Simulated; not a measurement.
Reactions of `O[SiH2]O[SiH](Cl)Cl`.

Calculated with an electronic-structure code (gas phase, PBE0-D4/def2-TZVP geometries, no zero-point term in ΔE). CCSD(T)/CBS is the MP2 limit (def2-TZVPP, def2-QZVPP) plus CCSD(T) − MP2 in def2-TZVPP, frozen cores. This one scheme is used for every species. For As outer-core shells are correlated without core-valence functions, which leaves a few kJ/mol of doubt a bond. Scalar relativity is left out up to krypton. One conformer a species, not always the lowest.

Task: Order these by ΔE at CCSD(T)/CBS, lowest first. (Best estimate.)
A. `O[SiH2]O[SiH](Cl)Cl` + `[AsH3]` → `O[SiH2][AsH2]` + `O[SiH](Cl)Cl`
B. `O[SiH2]O[SiH](Cl)Cl` + HCl → `Cl[SiH](Cl)Cl` + `O[SiH2]O`
C. `O[SiH2]O[SiH](Cl)Cl` + `C#[C][AlH][CH3]` → `C#C[SiH](Cl)Cl` + `[CH3][AlH][O][SiH2]O`
D. `O[SiH2]O[SiH](Cl)Cl` + `N=C(N)S` → `N=C(S)N[SiH2]O` + `O[SiH](Cl)Cl`
E. `O[SiH2]O[SiH](Cl)Cl` + `FC[SiH](F)F` → `F[SiH](F)[SiH](Cl)Cl` + `O[SiH2]OCF`
F. `O[SiH2]O[SiH](Cl)Cl` + `O[SiH2]S` → `O[SiH2]S[SiH](Cl)Cl` + `O[SiH2]O`
G. `O[SiH2]O[SiH](Cl)Cl` + `O[SiH2][AlH2]` → `[SiH3]O[SiH](Cl)Cl` + `O[SiH](O)[AlH2]`
H. `O[SiH2]O[SiH](Cl)Cl` + `FB[SiH2]Cl` → `Cl[SiH2][SiH](Cl)Cl` + `O[SiH2]OBF`

Result: H (-43.4 kJ/mol), C (-7.8 kJ/mol), G (+15.4 kJ/mol), B (+33.1 kJ/mol), F (+56.9 kJ/mol), D (+70.4 kJ/mol), A (+103.7 kJ/mol), E (+185.4 kJ/mol).

Largest T1 diagnostic: 0.014, for `N=C(N)S`.

Wall times of runs on species here (2 to 12 atoms): PBE0-D4/def2-TZVPP single point (23 runs), 0.2 to 8.5 s each on 2 to 4 threads, plus one NVIDIA H100 GPU for 3 of the runs; PBE0-D4/def2-TZVP vibrational analysis (18 runs), 1.5 s to 4.8 min each on 2 to 4 threads. They ran on various AMD EPYC, Arm Neoverse and Intel Xeon processors (where recorded). Some hosts and some GPUs were shared, so the times are rough. The program was a development build.
